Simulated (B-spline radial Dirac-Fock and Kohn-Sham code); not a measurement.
Z = 96 (curium), transition energy 115 keV. Calculated with a radial finite-basis atomic code, using a Dirac-Hartree-Slater potential of the neutral atom with a Latter tail (no hole, which puts coefficients of high multipoles low close above an edge), finite nucleus with surface currents. The K shell is not open to conversion at this energy. Subshells that would emit electrons below 1 keV are left out.

Q: A pure transition shows α(L) = 7.27, L1/L2 = 0.0623 and L1/L3 = 0.105. What is its multipolarity?
A. E4
B. M3
C. M2
D. M1
E. M4
F. E3
G. E1
H. E2

A: H. For comparison, α(L), L1/L2, L1/L3 are E1 0.0742, 1.61, 2.04; E3 154, 0.0540, 0.111; E4 1870, 0.0493, 0.108; M1 3.54, 7.51, 210; M2 43.9, 8.29, 4.16; M3 612, 6.69, 0.634; M4 7820, 5.47, 0.243.
